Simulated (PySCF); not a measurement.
Compound: Te(vinyl)2, C₄H₆Te.
Bonds: Te1–C2, Te1–C7, C2–C3, C7–C8. Hydrogens: H4 on C2; H5, H6 on C3; H9 on C7; H10, H11 on C8.

Computed by this run: PBE0-D3(BJ)/def2-SVP geometry optimisation, gas phase, def2 core potentials past Kr (PySCF 2.14.0); density fitting, grid level 1; the optimiser is geomeTRIC in internal coordinates, started from a GFN2-xTB structure with every atom displaced at random (about 0.03 Å).

Step 0: E = -11528.7450 eV
```
atom  x, y, z in Å  |  force x, y, z in eV/Å
Te1     0.1355    0.2442   -1.3047   -1.410   0.569  -0.261
C2      1.4484   -0.4184    0.0911   -1.398   0.617  -0.371
C3      2.6124   -0.8652   -0.2057    4.406  -1.539  -0.540
H4      1.2089   -0.3659    1.1064   -0.977   0.201   1.901
H5      3.0458   -0.9221   -1.2175   -0.287  -0.047   0.101
H6      3.3229   -1.1957    0.5882   -0.463   0.199  -0.388
C7     -1.4136    0.4533    0.1474    1.282  -0.388   0.686
C8     -2.6448    0.8372   -0.0916   -2.203  -0.132   2.493
H9     -1.1204    0.2099    1.1992    0.049   0.060  -0.788
H10    -3.0528    1.0809   -1.0276   -0.422   0.420  -1.734
H11    -3.4442    0.8562    0.7458    1.422   0.039  -1.098
```

Step 1: E = -11529.1050 eV
```
atom  x, y, z in Å  |  force x, y, z in eV/Å
Te1     0.0157    0.3040   -1.2930    0.599  -0.237   0.092
C2      1.5152   -0.4156    0.0493    0.023  -0.112   0.392
C3      2.7422   -0.8922   -0.1924   -0.278   0.170  -0.683
H4      1.2037   -0.3745    1.1006   -0.229   0.142  -0.035
H5      3.1375   -0.9916   -1.2097    0.026   0.019   0.009
H6      3.4196   -1.2066    0.6087   -0.184   0.046   0.094
C7     -1.4835    0.4518    0.1648    0.034  -0.032   0.232
C8     -2.7376    0.8433   -0.0564   -0.055   0.014  -0.329
H9     -1.1452    0.1822    1.1704    0.020  -0.007   0.063
H10    -3.0955    1.1043   -1.0594   -0.008   0.023   0.058
H11    -3.4742    0.9093    0.7479    0.051  -0.027   0.106
```

Question: Estimate the geometry and energy of step 2. (The exact step hangs on the optimiser's Hessian estimate; all steps are aligned on step 1, rigid shifts and turns removed.)

Answer: E = -11529.1255 eV, largest force 0.582 eV/Å
```
atom  x, y, z in Å  |  force x, y, z in eV/Å
Te1     0.0760    0.2563   -1.2308    0.010  -0.009   0.192
C2      1.4950   -0.4229    0.1732    0.279  -0.099  -0.501
C3      2.6913   -0.8697   -0.2346   -0.223   0.056   0.494
H4      1.1898   -0.3717    1.2333    0.159  -0.025  -0.299
H5      3.0051   -0.9337   -1.2819   -0.143   0.057   0.001
H6      3.4279   -1.2023    0.4986    0.100  -0.039   0.106
C7     -1.4564    0.4371    0.1886   -0.224   0.117  -0.273
C8     -2.7002    0.8290   -0.0987    0.140   0.011  -0.224
H9     -1.1494    0.1899    1.2086   -0.022  -0.006   0.081
H10    -3.0386    1.0845   -1.1148    0.133  -0.069   0.197
H11    -3.4425    0.9179    0.6892   -0.209   0.006   0.226
```

The energy changes by -0.0205 eV. The first-order estimate −F·Δx gives -0.1450 eV and the mean of the old and new forces, exact on a quadratic surface, -0.0167 eV. The step makes an angle of 68° with the force vector and moves no atom by more than 0.162 Å.

The cost below is that of the whole optimisation. On one thread, AMD EPYC 9B45 (x86_64), shared host with 48 logical CPUs at a one-minute load of 13, this took 22 s of wall time and 0.43 GiB of memory at its peak.
